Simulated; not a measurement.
Ra, 88 electrons, occupied as [Rn] 7s1 7p1 (not the ground configuration). All-electron calculation, Dirac Kohn-Sham, PBE, spin-unpolarised, spherical densities, finite nucleus; open shells fill j = l - 1/2 first; Fermi nuclear charge, rms radius 5.7211 fm. Program: a radial shooting solver on a logarithmic mesh with Libxc functionals.

Unscreened Slater integrals over Kohn-Sham orbitals (hartree). Large and small components are both included. Empty in this configuration: 7p3/2.

| integral | value |
|---|---|
| F0(7p1/2,7p1/2) | 0.14833 |
| F0(7p1/2,7s1/2) | 0.16530 |
| G1(7p1/2,7s1/2) | 0.10204 |
| F0(7p1/2,6p3/2) | 0.18713 |
| G2(7p1/2,6p3/2) | 0.0095670 |
| F0(7p1/2,6p1/2) | 0.18882 |
| G0(7p1/2,6p1/2) | 0.0061184 |
| F0(7p1/2,7p3/2) | 0.13927 |
| G2(7p1/2,7p3/2) | 0.073316 |
| F0(7s1/2,7s1/2) | 0.19283 |
| F0(7s1/2,6p3/2) | 0.23726 |
| G1(7s1/2,6p3/2) | 0.026177 |
| F0(7s1/2,6p1/2) | 0.24053 |
| G1(7s1/2,6p1/2) | 0.016087 |
| F0(7s1/2,7p3/2) | 0.15207 |
| G1(7s1/2,7p3/2) | 0.077499 |
| F0(6p3/2,6p3/2) | 0.41624 |
| F2(6p3/2,6p3/2) | 0.22676 |
| F0(6p3/2,6p1/2) | 0.44038 |
| G2(6p3/2,6p1/2) | 0.22943 |
| F0(6p3/2,7p3/2) | 0.16790 |
| F2(6p3/2,7p3/2) | 0.033967 |
| G0(6p3/2,7p3/2) | 0.0057480 |
| G2(6p3/2,7p3/2) | 0.0077772 |
| F0(6p1/2,6p1/2) | 0.47107 |
| F0(6p1/2,7p3/2) | 0.16929 |
| G2(6p1/2,7p3/2) | 0.0081195 |
| F0(7p3/2,7p3/2) | 0.13206 |
| F2(7p3/2,7p3/2) | 0.072004 |

Timing: the run behind this took 0.15 s on one thread (processor not recorded).
